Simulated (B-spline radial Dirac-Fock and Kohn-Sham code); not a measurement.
**Diagram lines of Cf⁷³⁺**

System: Cf⁷³⁺ in the configuration [Ar] 3d7.

The run's input, task.json:

```json
{"items": [{
  "Z": 98,
  "q": 73,
  "cfg": [[1, 0, 2], [2, 0, 2], [2, 1, 6], [3, 0, 2], [3, 1, 6], [3, 2, 7]],
  "A": 251,
  "rrms": 5.8435,
  "do": ["binding"]
}]}
```

Launch: `python xray_run.py task.json out`

Calculated with an atomic code on a B-spline grid, using ΔSCF Dirac-Fock with Breit, self-energy and vacuum polarisation, finite nucleus, configuration average. A line energy is the difference of two single-hole energies; the list is a selection of electric-dipole transitions between resolved j subshells. Electron correlation is not included.

| line | energy (keV) | wavelength (Å) |
| --- | --- | --- |
| Kβ1 | 130.503 | 0.095005 |
| Kβ3 | 129.170 | 0.095985 |
| Kα1 | 115.204 | 0.10762 |
| Kα2 | 109.953 | 0.11276 |
| Lβ3 | 21.421 | 0.57880 |
| Lβ4 | 20.088 | 0.61721 |
| Lη | 18.844 | 0.65794 |
| Lℓ | 13.593 | 0.91212 |
